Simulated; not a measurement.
Question: The mean radii <r> (bohr) of the occupied orbitals of an atom or ion are listed with their occupations. Calculated with a radial shooting solver on a logarithmic mesh with Libxc functionals: scalar-relativistic Kohn-Sham, PBEsol, spin-polarised, spherical densities, finite nucleus; Fermi nuclear charge, rms radius of each element as measured or else 0.836 A^(1/3) + 0.57 fm.

orbital  occ.      <r>
1s          2  0.01260
2s          2  0.05275
2p          6  0.04985
3s          2   0.1341
3p          6   0.1384
3d         10   0.1254
4s          2   0.2635

Name the element and its charge. Open shells, if any, are filled with parallel spins first.

Answer: Z = 97, berkelium, charge +67: Bk67+ in [Ar] 3d10 4s2. The 1s radius gives Z: for a bare nucleus <r> = (2 gamma + 1)/(2Z) with gamma = sqrt(1 - (Z/c)^2), 0.01244 bohr for Z = 97, and screening makes it slightly larger (0.01260 here). The occupations add up to 30, and the charge is Z minus that.

Run time: the calculation behind this took 0.17 s of wall time on one thread (processor not recorded).
